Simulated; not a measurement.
## One elementary step

Start structure (Si$_{4}$H$_{11}$ClO$_{4}$, closed shell), relaxed at PBE0-D4/def2-TZVP:

Si1  (-0.289, -0.539, -0.433)
O2  (-0.328, 0.802, -1.302)
Si3  (0.328, 2.216, -1.811)
O4  (-0.359, -0.272, 1.146)
Si5  (0.232, 0.378, 2.532)
O6  (-1.529, -1.460, -0.874)
Si7  (-2.311, -2.886, -0.662)
Cl8  (1.438, -1.582, -0.856)
H9  (2.870, 1.913, 0.675)
O10  (2.233, 1.254, 0.390)
H11  (-0.578, 2.739, -2.865)
H12  (1.670, 1.995, -2.400)
H13  (0.395, 3.201, -0.705)
H14  (0.298, 1.856, 2.445)
H15  (1.562, -0.192, 2.857)
H16  (-0.724, 0.001, 3.604)
H17  (-3.573, -2.828, -1.436)
H18  (-1.466, -4.002, -1.155)
H19  (-2.612, -3.093, 0.778)
H20  (2.741, 0.501, 0.074)
(Å)

The step: Si₄H₉ClO₃ ([SiH3][O][Si]([Cl])([O][SiH3])[O][SiH3]) + H₂O → Si₃H₇ClO₃ ([OH][Si]([Cl])([O][SiH3])[O][SiH3]) + SiH₄O ([OH][SiH3]); bonds formed: Si1–O10, O2–H9; bonds broken: Si1–O2, H9–O10. Program: an electronic-structure code. Basis: def2-TZVPP and def2-QZVPP. Cores are frozen in the correlated methods. Extrapolation: Hartree–Fock as exp(−7.88 √X), correlation as X^−2.97. Energies below are by CCSD(T) at an estimated basis limit (MP2 extrapolated from triple and quadruple zeta, plus CCSD(T) − MP2 in triple zeta).

(1) What are the electronic barrier and the energy of the step, from the start structure to the end structure? (Judge from chemistry; the value comes from the calculation.)

T1 diagnostic: at most 0.012.

Answers

(1) The calculation gives: Barrier 32.12 kcal/mol; step energy 4.64 kcal/mol (uphill); reverse barrier, their difference, 27.48 kcal/mol. Barrier and step energy count from the start structure, the reverse barrier from the end structure.

The saddle point: One imaginary mode of 943i cm⁻¹.
```json
{"pair": "Si1–O10", "start (Å)": "3.20", "saddle (Å)": "1.79", "end (Å)": "1.64"}
{"pair": "O2–H9", "start (Å)": "3.92", "saddle (Å)": "1.30", "end (Å)": "0.97"}
{"pair": "Si1–O2", "start (Å)": "1.60", "saddle (Å)": "1.87", "end (Å)": "3.27"}
{"pair": "H9–O10", "start (Å)": "0.96", "saddle (Å)": "1.12", "end (Å)": "1.94"}
```

Zero-point energy (harmonic, PBE0-D4): ZPE is 73.89 kcal/mol at the start and 72.79 kcal/mol at the saddle, so the barrier goes from 32.12 to 31.01 kcal/mol.

Labels in which every atom is bracketed show which atoms are joined, not bond orders.

For scale, one of the runs: CCSD(T)/def2-TZVPP, 488 basis functions, launched by `dft run in.yaml --threads 4 --pin off --events-out ev --progress --plain --max-ram 66560MiB --backend cuda --devices 0, --max-vram 37GiB`. Hardware: 4 CPU threads of an AMD EPYC 7R13 and a share of one NVIDIA H100, shared host. Wall time 66 s; peak host memory 1.3 GiB.
